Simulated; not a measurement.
One composition, many first guesses: [WF4(OH)]+. Multiplicity 1 throughout.

Start A:

```xyz
7

W     -0.1559    -0.3208    -0.0076
F      1.4002    -1.1978    -0.3239
F     -0.7324    -0.1411     1.7048
F     -1.2316     0.1342    -1.3976
F     -0.9744    -1.9177    -0.0180
O      0.6362     1.2825     0.0090
H      1.0580     2.1606     0.0332
```
Charge +1, spin multiplicity 1.

The numbers are results of PBE0/def2-TZVP with def2 ECPs, restricted as run, not measurements.

|  | start | first stationary point | final structure | point group | ΔE (kcal/mol) |
|---|---|---|---|---|---|
| A | reference geometry (rough xTB geometry) | minimum | same bonds, trigonal bipyramidal, trans F/O | C3v | 0.0 |
| B | ligands placed rigidly round W1: pentagonal planar | very flat minimum | same bonds, distorted square pyramidal, O at the apex, trans F/F; against A: O–W 1.75 against 1.79 Å; sorted bond angles differing by up to 72° | C2v | 0.6 |
| C | trigonal bipyramidal, trans F/O | minimum | same bonds, trigonal bipyramidal, trans F/O | C3v | 0.0 |
| D | square pyramidal, O at the apex, trans F/F, F/F | very flat minimum | same bonds, square pyramidal, O at the apex; against A: O–W 1.75 against 1.79 Å; sorted bond angles differing by up to 74° | C4v | 0.6 |
| E | ligands placed rigidly round W1: trigonal bipyramidal | very flat minimum | same bonds, distorted square pyramidal, O at the apex, trans F/F; against A: O–W 1.75 against 1.79 Å; sorted bond angles differing by up to 72° | C2v | 0.6 |
| F | ligands placed rigidly round W1: square pyramidal | minimum | same bonds, trigonal bipyramidal, trans F/O | C3v | 0.0 |
| G | pentagonal planar | very flat minimum | same bonds, distorted square pyramidal, O at the apex, trans F/F; against A: O–W 1.75 against 1.79 Å; sorted bond angles differing by up to 72° | C2v | 0.6 |

ΔE is the electronic energy of the final structure above the lowest one found. Bonds are judged by distance (1.2 times the sum of covalent radii, 1.32 for bridging hydrogen, 1.5 where pieces are held stiffly; atoms across a flat four-ring of two O, N, S or halogen bridges, and doubly bridged s-block atoms, are not joined). These are local relaxations, not a global search.
Spin–orbit coupling is left out, which matters for heavy atoms.
